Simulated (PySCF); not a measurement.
Run record: geometry optimisation, `[CH3][Ga]([CH3])([CH3])<-[OH2]` (Ga(H2O)Me3).

Method: PBE0-D3(BJ)/def2-SVP geometry optimisation, gas phase (PySCF 2.14.0). Start geometry: GFN2-xTB. The command runs a driver script over a list of jobs; the input below is this job's line of settings and its coordinates in Å.

Command:
```bash
OMP_NUM_THREADS=1 python probes_run.py task.json out
```

Input:
```
{"job": {"xc": "PBE0", "basis": "def2-SVP", "d3": "d3bj", "grid": 1, "maxiter": 40, "shake": 0.03, "kind": "geom"}, "charge": 0, "multiplicity": 1}
Ga    -0.001510    -0.081640    -0.292030
O     -0.086600    -0.000120     1.931180
H      0.224150     0.809280     2.308360
H      0.433470    -0.744730     2.350080
C      1.971120    -0.026560    -0.531470
H      2.253820    -0.064200    -1.559350
H      2.479920    -0.860030     0.009440
H      2.487270     0.925390    -0.129630
C     -1.059730     1.783830    -0.433680
H     -1.312280     1.974210    -1.503830
H     -0.491230     2.606570    -0.102340
H     -1.978980     1.758400     0.083580
C     -1.136670    -1.747680    -0.518320
H     -2.056780    -1.749410     0.063560
H     -0.483330    -2.650380    -0.096640
H     -1.276990    -1.966870    -1.512500
```

Q: What does the run print?

A: 
```
step   0  E = -2120.14208793  max force = 0.072604
step   1  E = -2120.16454353  max force = 0.012205
step   2  E = -2120.16569226  max force = 0.005004
step   3  E = -2120.16604584  max force = 0.000993
step   4  E = -2120.16609345  max force = 0.000771
step   5  E = -2120.16616752  max force = 0.000815
step   6  E = -2120.16618709  max force = 0.000492
step   7  E = -2120.16620066  max force = 0.000371
optimisation converged
```

Energies in Eh; «max force» is the largest Cartesian gradient component in Eh/bohr.

Q: Give the first gradient maximum in eV/Å.

A: With 1 Eh/bohr = 51.422 eV/Å, 3.733 eV/Å.

Q: How much energy does the optimisation release, in kcal/mol?

A: E(step 0) − E(last step) = 0.024113 Eh, which is 15.1 kcal/mol.

In short: final energy -2120.16620 Eh after 7 steps; dipole 3.55 D.

Q: Give the final coordinates.

A: 0.095 Å rms from the input after alignment:
```
atom  x, y, z in Å
Ga1   -0.0744   -0.0190   -0.2402
O2    -0.0676    0.0061    1.9790
H3     0.2853    0.8537    2.2781
H4     0.5481   -0.6589    2.3121
C5     1.9073   -0.0193   -0.4546
H6     2.1597   -0.0825   -1.5270
H7     2.3875   -0.8873    0.0282
H8     2.3865    0.8966   -0.0713
C9    -1.0463    1.6968   -0.4677
H10   -1.2524    1.8702   -1.5372
H11   -0.4689    2.5654   -0.1103
H12   -2.0188    1.6893    0.0501
C13   -1.0454   -1.7286   -0.4925
H14   -2.0331   -1.7113   -0.0052
H15   -0.4864   -2.5969   -0.1079
H16   -1.2155   -1.9081   -1.5674
```

Q: How long does this job take on an Intel Xeon Platinum 8375C at 2.90 GHz with one thread, on a shared host? And the peak memory of the process?

A: About 69 s, with 0.55 GiB resident at the peak, the Python interpreter and its libraries included.
Labels such as C1 count atoms from 1, the log's own numbers from 0.
